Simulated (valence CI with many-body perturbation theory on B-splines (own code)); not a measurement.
# At²¹⁺: calculated level list

Computed by relativistic CI+MBPT: four valence electrons over a frozen Dirac-Fock core [Kr] 4d10 4f14, radial functions for each j: 11 s, 11 p, 9 d, 7 f, 5 g, 2 h, 1 i, with the one-electron correlation potential Σ1, the two-electron term Σ2, the three-electron term Σ3, Breit, model QED; selected CI, second order for the rest (own B-spline code, finite nucleus).

No measured levels were compared; by estimate levels hold to about 250 cm⁻¹ or 0.2 % of their energy and the worst to 1 %, as in measured heavy ions of charge 2 to 7. The list stops below the first excitations out of the core.

Levels 1 to 5 of 5, with energies above the lowest level, (5s^2 5p1/2^2) J=0. "Leading %" is the weight of the configuration and term that name the level; weights of strongly mixed levels are sums over their largest components and can fall short. In the jj column 3d3/2^4 stands for four electrons in 3d with j = 3/2. Lifetimes count E1, E2, E3, M1 and M2 decay at the calculated energies, and are blank where another channel may lead or the interval is too uncertain; long ones can be off by a factor of two.

```
No.  Configuration  Term  J  E (cm⁻¹)  Leading %  Second component               Leading jj  Lifetime
  1         5s²5p²    ³P  0         0         71    28 % 5s²5p² ¹S      5s^2 5p1/2^2 (99 %)          
  2         5s²5p²    ³P  1    293950         99                    5s^2 5p1/2 5p3/2 (99 %)   3.17 μs
  3         5s²5p²    ¹D  2    311600         62    37 % 5s²5p² ³P  5s^2 5p1/2 5p3/2 (99 %)   48.4 μs
  4         5s²5p²    ³P  2    619460         62    37 % 5s²5p² ¹D      5s^2 5p3/2^2 (99 %)   1.65 μs
  5         5s²5p²    ¹S  0    658210         70    28 % 5s²5p² ³P      5s^2 5p3/2^2 (98 %)   1.23 μs
```

The ionisation energy to 5s²5p ²P°1/2 of the next ion comes out as 587.76 eV (NIST: 600 ± 30 eV (theoretical)). All 5 levels together are meant to be complete up to 678670 cm⁻¹.

Timing: the calculation behind this took 97 s of wall time on one thread of AMD EPYC 7B13 (Zen 3). The host was shared with other jobs, which can slow a run.
